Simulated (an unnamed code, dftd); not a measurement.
Species: H4BPO2, charge 0, singlet. H4BPO2 (phosphanylboronic acid, SMILES OB(O)P).
B3LYP-D3(BJ)/def2-TZVP minimum from the unnamed code:
```
B
O 1 1.3670
H 2 0.9639 1 116.23
O 1 1.3670 2 124.62 3 0.42
H 4 0.9639 1 116.23 2 -0.42
P 1 1.9389 2 117.60 3 -174.66
H 6 1.4152 1 96.46 2 -140.47
H 6 1.4152 7 95.56 1 -97.17
```

Wanted: enthalpy of formation at 298 K (by atomisation, with harmonic B3LYP-D3(BJ) thermal terms and the atoms' measured values of the G2/97 table; no spin-orbit terms), in kcal/mol. UHF or UKS for unpaired electrons; spin-orbit terms are left out. Cores are frozen in correlated methods. Rows without X2C or -DK are non-relativistic. CBS(X,Y): correlation extrapolated as X^-3, Hartree-Fock from the larger set. A bracket is a step between two methods taken in the basis named. The functionals are non-relativistic, so their misses hold any scalar relativity. Double hybrids freeze cores in their MP2 part. 'core' is core correlation in cc-pwCVTZ (1s frozen past Ne), 'X2C' scalar relativity in cc-pVTZ-DK, both at CCSD(T). For partners of very few electrons the exact lower level stands in for a higher one.

| level | program | enthalpy of formation at 298 K (kcal/mol) | difference against the last row |
|---|---|---|---|
| B2GP-PLYP-D3(BJ)/def2-TZVPD | unnamed code + dftd3 | -137.9 | 12.2 |
| CCSD/cc-pV(D+d)Z | unnamed code | -75.6 | 74.5 |
| CCSD/CBS(cc-pV(T+d)Z,cc-pV(Q+d)Z) | unnamed code | -134.7 | 15.4 |
| CCSD(T)/cc-pV(Q+d)Z | unnamed code | -139.2 | 10.9 |
| CCSDT(Q)/cc-pV(D+d)Z | unnamed code | -84.3 | 65.8 |
| CCSD(T)/CBS(cc-pV(T+d)Z,cc-pV(Q+d)Z) + [CCSDT(Q) - CCSD(T)]/cc-pV(D+d)Z + core + X2C | unnamed code | -150.1 | 0.0 |
